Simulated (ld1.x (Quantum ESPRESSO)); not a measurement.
**What one change does to a pseudopotential (plutonium (Pu), TM semilocal)**

ld1.x (Quantum ESPRESSO) 7.5 input, shortened:

```
&input
   title='Pu', zed=94., rel=1, dft='PZ', iswitch=3,
   config='[Rn] 5f5 6d1 7s2 7p0'
 /
 &inputp
   pseudotype=1, tm=.true., lloc=0,
   nlcc=.true., rcore=1.10
 /
4
7P  2  1   0.00   0.00  3.95  3.95  0.0
6D  3  2   1.00   0.00  2.50  2.50  0.0
5F  4  3   5.00   0.00  1.75  1.75  0.0
7S  1  0   2.00   0.00  2.80  2.80  0.0
 &test
   configts(1)='5f5 6d1 7s2 7p0'
 /
```

All-electron outer shells of the reference configuration (LDA (PZ), scalar-relativistic, ld1.x):

| shell | level (eV) | outermost node (bohr) | outermost maximum (bohr) |
| --- | --- | --- | --- |
| 6s | -52.23 | 0.75 | 1.28 |
| 6p | -24.82 | 0.85 | 1.54 |
| 5f | -5.28 | 0.42 | 0.98 |
| 7s | -4.56 | 1.67 | 3.34 |
| 6d | -2.35 | 1.02 | 2.33 |
| 7p | -1.20 | 2.13 | 4.86 |

Change: wave 5f (bound): rc 1.75 bohr becomes 5f (bound): rc 2.52 bohr.

Cutoffs: the cutoffs (Ry, on a coarse ladder) from which the occupation-weighted sum of valence levels, in a spherical-Bessel basis at the reference potential, stays within 10 and 1 mRy of its value at 400 Ry; they do not see the model core or the augmentation charge, which bear on the density cutoff. Errors are all-electron minus pseudo energies relative to the spin-unpolarised reference configuration.

Task: Predict the effect on cutoff, ghosts and configuration errors.

Result: The potential gets softer (100 Ry and 110 Ry → 60 Ry and 70 Ry); of the 9 tests that both files solve, the error grows in 2 and shrinks in 5 by more than 15 % and 0.3 meV (median size 345.3 → 271.2 meV); the range in which the f phases agree narrows (upper end 2.7 → 0.5); neither file shows a bound ghost. A larger radius leaves more room for a smooth pseudo-wave, so fewer plane waves are needed. A semilocal file is local in each channel, so a ghost entry of none says nothing of the separable form that plane-wave codes build from it.

| quantity | base | changed |
| --- | --- | --- |
| cutoff, loose | 100 Ry | 60 Ry |
| cutoff, tight | 110 Ry | 70 Ry |
| loose cutoff by channel (10 mRy a level) | d 8 Ry, f 80 Ry, s 6 Ry | d 8 Ry, f 50 Ry, s 6 Ry |
| bound ghosts | none | none |
| error for 5f6 6d0 7s2 7p0, meV [ΔE -1.80 eV] | -317 | -241 |
| error for 5f6 6d0 7s1 7p0, meV [ΔE 4.78 eV] | -375 | -271 |
| error for 5f6 6d0 7s0 7p0, meV [ΔE 16.76 eV] | -458 | -308 |
| error for 5f6 6d0 7s1.5 7p0, meV [ΔE 0.84 eV] | -345 | -257 |
| error for 5f5 6d1 7s1 7p0, meV [ΔE 7.16 eV] | -8.7 | -8.5 |
| error for 5f6 6d0 7s0 7p2, meV [ΔE 4.73 eV] | -309 | -189 |
| error for 5f4 6d0 7s0 7p0, meV [ΔE 74.56 eV] | -1737 | -1644 |
| error for 5f5 6d1 7s2 7p0 (spin-polarised), meV [ΔE -3.47 eV] | +631 | +749 |
| error for 5f6 6d0 7s2 7p0 (spin-polarised), meV [ΔE -5.85 eV] | +280 | +559 |
| s: phases at 4.32 bohr within 0.05 rad from the reference energy up to (Ry; the scan ends near 5) | 0.7 | 0.7 |
| p: phases at 4.32 bohr within 0.05 rad from the reference energy up to (Ry; the scan ends near 5) | 1.0 | 1.0 |
| d: phases at 4.32 bohr within 0.05 rad from the reference energy up to (Ry; the scan ends near 5) | 3.6 | 3.6 |
| f: phases at 4.32 bohr within 0.05 rad from the reference energy up to (Ry; the scan ends near 5) | 2.7 | 0.5 |

Of two timed runs behind this, the shorter took 3.8 s of wall time and the longer 3.9 s, on one thread (processor not recorded).
